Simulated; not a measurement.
# Worked example: SnH3Cl + C2H5OS → SnH2Cl + C2H6OS

Species: SnH3Cl `[Cl][SnH3]`, singlet; C2H5OS `[CH2]S(C)=O`, doublet; SnH2Cl `[Cl][SnH2]`, doublet; C2H6OS (dimethyl sulfoxide) `CS(C)=O`, singlet. A radical takes H: the energy is the difference in strength between the Sn–H bond broken and the C–H bond made.

Shapes, held fixed at every level: PBE0-D4/def2-TZVP. Flexible molecules stand in one conformer, not always the lowest. Programs: an electronic-structure code. The zero-point and thermal change to 298 K, harmonic and unscaled (PBE0-D4/def2-TZVP), is +14.3 kJ/mol.

At CCSD(T)/def2-TZVPP; 1 Eh = 2625.50 kJ/mol:

```
species  energy (Eh)
 SnH3Cl  -675.203811
 C2H5OS  -551.835054
 SnH2Cl  -674.578304
 C2H6OS  -552.507085
```

Problem. Work out ΔH(298 K) of the reaction at this level.

Solution. 
1. Products less reactants: (-674.578304) + (-552.507085) − [(-675.203811) + (-551.835054)] = -0.046524 Eh = -122.1 kJ/mol.
2. With the thermal change: -122.1 + (+14.3) = -107.8 kJ/mol.

Other levels give -115.3 (SPW92/def2-TZVPP) to -90.3 kJ/mol (HF/def2-TZVPP). No measured value is set beside it here. Open shells run unrestricted. For atoms past krypton def2 sets carry core potentials with scalar relativity. Outer-core shells of Sn are correlated, in sets that cover them unevenly.

Time and hardware: 32 timed runs behind this (inputs of 4 to 10 atoms) took 0.5 s to 3.5 min of wall time each (median 2.7 s), on 2 to 4 threads of Arm Neoverse V1 or Arm Neoverse V2 (where recorded). Some hosts were shared, and the program was a development build.
